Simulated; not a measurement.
Reactions of BrFH$_{4}$OSi$_{2}$ (`O[SiH](F)[SiH2]Br`).

Isolated molecules relaxed with PBE0-D4/def2-TZVP; ΔE leaves out vibrations. CCSD(T)/CBS is the MP2 limit (def2-TZVPP, def2-QZVPP) plus CCSD(T) − MP2 in def2-TZVPP, frozen cores. This one scheme is used for every species, atoms too. DFT in def2-TZVPP. Open shells (•) are unrestricted, without spin–orbit coupling. Spin–orbit coupling would lower the free atoms: a little for F, O, Si; clearly for Br. Elements past krypton have def2 core potentials. Bonds to Br, Sn are less sure, by a few kJ/mol each and by 10 to 20 or more in all where they break to atoms, as the def2 sets lack core-valence functions. Scalar relativity is left out up to krypton. One conformer a species, not always the lowest.

| reaction | CCSD/CBS(def2) (kJ/mol) | r2SCAN-D4 (kJ/mol) |
| --- | --- | --- |
| `O[SiH](F)[SiH2]Br` + H₂ → `O[SiH](F)[SiH3]` + HBr | 71 | 77 |
| `O[SiH](F)[SiH2]Br` + `F[SiH]` → `O[SiH2][SiH2]Br` + `F[Si]F` | -61 | -67 |
| `O[SiH](F)[SiH2]Br` + `C[O][SnH2][OH]` → `O[SiH](F)[SiH3]` + `C[O][SnH]([OH])[Br]` | -28 | -27 |
| `O[SiH](F)[SiH2]Br` → `O[SiH2]F` + `[SiH]Br` | 179 | 201 |
| `O[SiH](F)[SiH2]Br` + H₂ → `O[SiH2][SiH2]Br` + H–F | 127 | 137 |
| `O[SiH](F)[SiH2]Br` + HBr → `Br[SiH2]Br` + `O[SiH2]F` | -105 | -96 |
| `O[SiH](F)[SiH2]Br` + CH₃OH → `CO[SiH2][SiH](O)F` + HBr | 13 | 16 |
| `O[SiH](F)[SiH2]Br` + NH₃ → `N[SiH2][SiH](O)F` + HBr | 59 | 58 |
| `O[SiH](F)[SiH2]Br` → Br• + F• + 4 H• + O• + 2 Si• | 3056 | 3082 |

Task: Give the CCSD(T)/CBS values in the same order. (An estimate is asked.)

Result: Computed: 75, -63, -29, 182, 129, -102, 15, 59, 3100 kJ/mol.

Largest T1 diagnostic: 0.015, for `F[SiH]`.

Wall times of runs on species here (2 to 13 atoms): PBE0-D4/def2-TZVPP single point (17 runs), 0.05 to 7 s each on 2 to 4 threads, plus one NVIDIA H100 GPU for one of the runs; PBE0-D4/def2-TZVP vibrational analysis (13 runs), 0.15 s to 5 min each on 2 to 4 threads. They ran on various AMD EPYC and Arm Neoverse processors (where recorded). Some hosts and some GPUs were shared with other jobs. The program was a development build.
